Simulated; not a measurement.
Basis sets compared for (Et2Al-mu-PH2)2 (C8H24Al2P2). Charge 0, multiplicity 1. Geometry PBE-D4/def2-SVP. The program on 4 threads of Intel Xeon 6975P-C on a shared host; times are rough, and most runs start from earlier orbitals.

```xyz
36

Al   -1.0482   -0.5642   -1.6718
C    -0.5095    0.1184   -3.4567
C     0.7783    0.9558   -3.4963
C    -2.6358   -1.6845   -1.2536
C    -2.8124   -2.0748    0.2223
P     0.9011   -1.5060   -0.4672
Al    0.8879    0.1410    1.3741
C     2.5425    1.2385    1.3498
C     2.9731    1.7810   -0.0215
C     0.0341   -0.6581    2.9819
C    -0.4885    0.3792    3.9905
P    -0.8906    1.2194    0.0365
H    -0.4187   -0.7571   -4.1401
H    -1.3636    0.7099   -3.8600
H     1.0274    1.3166   -4.5179
H     1.6591    0.3799   -3.1394
H     0.7088    1.8568   -2.8495
H    -3.5374   -1.1385   -1.6154
H    -2.5809   -2.5993   -1.8876
H    -2.9052   -1.1840    0.8807
H    -3.7172   -2.6960    0.4004
H    -1.9471   -2.6588    0.6042
H     0.8098   -2.8798   -0.0866
H     2.1113   -1.5497   -1.2257
H     3.3593    0.6230    1.7925
H     2.3963    2.0796    2.0661
H     2.1935    2.4310   -0.4743
H     3.9039    2.3870    0.0257
H     3.1632    0.9641   -0.7507
H     0.7818   -1.3263    3.4687
H    -0.7921   -1.3320    2.6611
H     0.3237    1.0380    4.3674
H    -1.2530    1.0473    3.5372
H    -0.9614   -0.0876    4.8821
H    -0.5944    2.5226   -0.4687
H    -2.0993    1.5076    0.7419
```

Binding counts from free atoms (Al doublet, C triplet, P quartet, H doublet) in the same basis, without a counterpoise term.

| level | functions | energy (Eh) | HOMO (eV) | LUMO (eV) | binding per atom (eV) | wall time |
| --- | --- | --- | --- | --- | --- | --- |
| PBE-D4/def2-SVP | 304 | -1485.3194 | -5.54 | -1.55 | 3.84 | 4.2 s |
| PBE0-D4/def2-SVP | 304 | -1485.5083 | -6.69 | -0.79 | 3.81 | 10 s |

(1) Estimate the rows for PBE-D4/def2-TZVP, PBE0-D4/def2-TZVP (with forces).

Answers

(1) 
| level | functions | energy (Eh) | HOMO (eV) | LUMO (eV) | binding per atom (eV) | wall time |
| --- | --- | --- | --- | --- | --- | --- |
| PBE-D4/def2-TZVP | 540 | -1486.0677 | -5.60 | -1.84 | 3.82 | 13 s |
| PBE0-D4/def2-TZVP (with forces) | 540 | -1486.2394 | -6.70 | -1.05 | 3.78 | 46 s |
